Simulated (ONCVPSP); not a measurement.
# Transferability test, ONCV potential for iridium (Ir)

- Element: iridium
- Generator: ONCVPSP 4.0.1
- Type: optimised norm-conserving Vanderbilt (ONCV)
- Functional: PBE
- Relativity: fully relativistic
- Frozen core: [Kr] 4d10 4f14
- Valence charge: 17
- Reference configuration: 5s2 5p6 5d7 6s1.5 6p0.5
- Partial waves: 5s+6s: rc 1.80 bohr, ncon 4, nbas 8, qcut 7.7 1/bohr, 3 projectors, debl 3.2 Ha; 5p+6p: rc 2.15 bohr, ncon 4, nbas 8, qcut 8.1 1/bohr, 2 projectors; 5d: rc 2.45 bohr, ncon 4, nbas 9, qcut 7.6 1/bohr, 2 projectors, debl 1.2 Ha
- Local potential: polynomial inside 1.80 bohr (lpopt 5, dvloc0 1 Ha)
- Core correction: polynomial model core, fcfact 0.3

Open shells are filled in proportion to 2j + 1.

Energies are relative to the spin-unpolarised reference configuration 5s2 5p6 5d7 6s1.5 6p0.5; without spin polarisation the order of configurations can differ from experiment. Not all tests gave a result: 1 of 4 tests not solved or not reliable.

| valence configuration | charge | ΔE all-electron (eV) | error AE − PS (meV) |
| --- | --- | --- | --- |
| 5s2 5p6 5d7 6s2 6p0 | 0 | -2.580 | -0.4 |
| 5s2 5p6 5d7 6s1 6p0 | +1 | 7.309 | -0.4 |
| 5s2 5p6 5d7 6s0 6p0 | +2 | 24.783 | -6.8 |

Levels in the configuration 5s2 5p6 5d7 6s0 6p0:

| level | all-electron (eV) | pseudo (eV) |
| --- | --- | --- |
| 5s j=1/2 | -115.415 | -115.524 |
| 5p j=3/2 | -68.682 | -68.712 |
| 5p j=1/2 | -82.247 | -82.305 |
| 5d j=5/2 | -23.881 | -23.881 |
| 5d j=3/2 | -25.199 | -25.201 |

The ONCVPSP run behind this took 8.9 s of wall time on one thread (processor not recorded).
